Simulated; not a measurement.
A set of 12 reactions (substitution), with CCSD(T)/CBS values in kJ/mol:

```json
{"reaction": "`CC(O)(O)S` + H₂S → `OC(O)(S)S` + CH₄", "ΔE": "25.8"}
{"reaction": "`COCI` + HCl → `ClCI` + CH₃OH", "ΔE": "15.8"}
{"reaction": "`C/N=C/S` + H₂Se → `C/N=C/[SeH]` + H₂S", "ΔE": "0.3"}
{"reaction": "`CC(=O)C(C)C` + `[SiH3]OBS` → `CSBO[SiH3]` + `CC(C)C=O`", "ΔE": "31.5"}
{"reaction": "`[SiH3][CH2][AlH][SiH3]` + CH₃OH → `CO[CH2][AlH][SiH3]` + SiH₄", "ΔE": "111.6"}
{"reaction": "`C#CC(F)(F)F` + `C=CCS` → `C=CCSC(F)(F)F` + `C#C`", "ΔE": "0.1"}
{"reaction": "`CC[O][SnH3]` + `[SiH3][AsH2]` → `C[AsH][SiH3]` + `C[O][SnH3]`", "ΔE": "6.5"}
{"reaction": "`C/C(F)=C/N` + `NCF` → `CNCF` + `N/C=C\\F`", "ΔE": "50.7"}
{"reaction": "`CC(C)[Si]F` + `[NH2][Cd][OH]` → `CC(C)[O][Cd][NH2]` + `F[SiH]`", "ΔE": "70.4"}
{"reaction": "`N[C](O)(F)[GeH3]` + H–F → `N[C](F)(F)[GeH3]` + H₂O", "ΔE": "6.4"}
{"reaction": "`N/C(F)=C\\O` + HCl → `O/C=C(/F)Cl` + NH₃", "ΔE": "29.7"}
{"reaction": "`C#CCOC` + `O=CO` → `COCOC=O` + `C#C`", "ΔE": "24.8"}
```

Gas-phase electronic energies from the program, PBE0-D4/def2-TZVP geometries. CCSD(T)/CBS is the MP2 limit (def2-TZVPP, def2-QZVPP) plus CCSD(T) − MP2 in def2-TZVPP, frozen cores. This one scheme is used for every species. Double bonds are as drawn, so ΔE can hold a change between cis and trans. DFT in def2-TZVPP. B3LYP here is the variant with VWN-RPA as its local correlation; programs differ in this. Elements past krypton have def2 core potentials. For As, Cd, Ge, I, Se, Sn outer-core shells are correlated without core-valence functions, which leaves a few kJ/mol of doubt a bond. Scalar relativity is left out up to krypton. Each species was taken in one conformer, which may not be the lowest.

Question: Give the mean, mean absolute and largest difference (level minus CCSD(T)/CBS, kJ/mol) for: PBE0-D4, B3LYP-D4, ωB97X-V, ωB97M-V, B2PLYP, PBE, PBE0, B3LYP, MP2/def2-TZVPP, SCS-MP2/def2-TZVPP, CCSD(T)/def2-TZVPP, HF/def2-QZVPP, MP2/def2-QZVPP, MP2/CBS(def2). (Best estimate.)

Answer: Computed: 
```csv
level,mean,mean absolute,largest
PBE0-D4,0.6,2.9,7.8
B3LYP-D4,-1.9,4.1,-13.1
ωB97X-V,-1.4,3.1,-10.3
ωB97M-V,-0.8,2.1,-6.2
B2PLYP,-0.6,3.1,7.6
PBE,-1.1,5.1,-10.8
PBE0,1.0,3.5,8.9
B3LYP,-1.1,4.8,-11.1
MP2/def2-TZVPP,1.2,2.8,6.3
SCS-MP2/def2-TZVPP,-0.4,2.5,8.8
CCSD(T)/def2-TZVPP,0.0,3.3,-8.7
HF/def2-QZVPP,0.3,6.9,-16.9
MP2/def2-QZVPP,1.2,3.4,6.7
MP2/CBS(def2),1.2,4.1,9.9
```

The largest T1 diagnostic in the set is 0.016, for `O=CO` (customary mark 0.02).

CCSD(T)/CBS is a level of theory with its own doubt, and the functionals carry their triple-zeta basis error, so these figures describe this set and don't rank the functionals.

Wall times of runs on species here (2 to 16 atoms): PBE0-D4/def2-TZVPP single point (44 runs), 0.15 to 13 s each on 2 to 4 threads, plus one NVIDIA H100 GPU for 3 of the runs; wB97X-V/def2-TZVPP single point (44 runs), 0.4 to 17 s each on 2 to 4 threads, plus one NVIDIA H100 GPU for 3 of the runs; PBE0-D4/def2-TZVP relaxation (44 runs), 0.6 s to 1.7 min each on 2 to 4 threads, plus one NVIDIA H100 GPU for 3 of the runs; PBE0-D4/def2-TZVP vibrational analysis (36 runs), 0.8 s to 3.2 min each on 2 to 4 threads, plus one NVIDIA H100 GPU for one of the runs. They ran on various AMD EPYC, Arm Neoverse and Intel Xeon processors (where recorded). Some hosts and some GPUs were shared, so the times are rough. The program was a development build.
